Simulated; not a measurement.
Ideal-gas functions of BH$_{5}$OSSi, SMILES `OBS[SiH3]` at 500 K and 1 bar, from a frequency run at PBE0-D4/def2-TZVP.

Molar mass 92.0 g/mol, point group C1 (symmetry number 1), electronic degeneracy 1, moments of inertia 74.047, 162.955, 231.037 u Å². Harmonic wavenumbers (cm⁻¹, unscaled): 52, 162, 181, 402, 513, 619, 632, 643, 705, 861, 929, 939, 958, 1017, 1163, 1359, 2182, 2242, 2255, 2650, 3796.

Use S(trans) = R[1.5 ln M + 2.5 ln T − 1.1517]; rotational temperatures θ = 24.2544 K / I; S(rot) = R[ln(√π/σ · √(T³/θAθBθC)) + 1.5]; for each mode x = 1.438777 ν̃/T, S = R[x/(eˣ − 1) − ln(1 − e⁻ˣ)] and H = RT x/(eˣ − 1); 1 cm⁻¹ = 0.0119627 kJ/mol; R = 8.31446 J/(mol·K).

Task: By hand: the entropy, in J/(mol·K).

Result: Translation 176.0. Rotation: θ = 0.3276, 0.1488, 0.105 K, giving 116.7. Vibration, mode by mode: 24.12, 14.74, 13.83, 7.55, 5.79, 4.53, 4.40, 4.29, 3.73, 2.62, 2.24, 2.19, 2.10, 1.84, 1.31, 0.83, 0.11, 0.10, 0.09, 0.04, 0.00, in all 96.5. Electronic 0.0. Sum 389.2 J/(mol·K).

Task: By hand: H − E and G − E in kJ/mol, counted from the electronic energy.

Result: Zero-point energy ½ × 24260 × 0.0119627 = 145.1; thermal vibration 25.0; translation, rotation and pV give 4 RT = 16.6. H − E = 186.7 kJ/mol, and G − E = 186.7 − 500 × 389.2/1000 = -7.9 kJ/mol.

Vibration gives 25 % of the entropy, 24.1 J/(mol·K) of it from the mode under 150 cm⁻¹: soft modes count most, and the harmonic formula is weakest for them. The sum counts one conformer and one mirror image; others add a mixing term.

Wall-clock times of runs on this molecule (9 atoms): PBE0-D4/def2-TZVP relaxation, 30 s; PBE0-D4/def2-TZVP vibrational analysis, 1.9 min. They ran on 2 threads of Arm Neoverse V2. The hosts were shared, so the times are rough. The program was a development build.
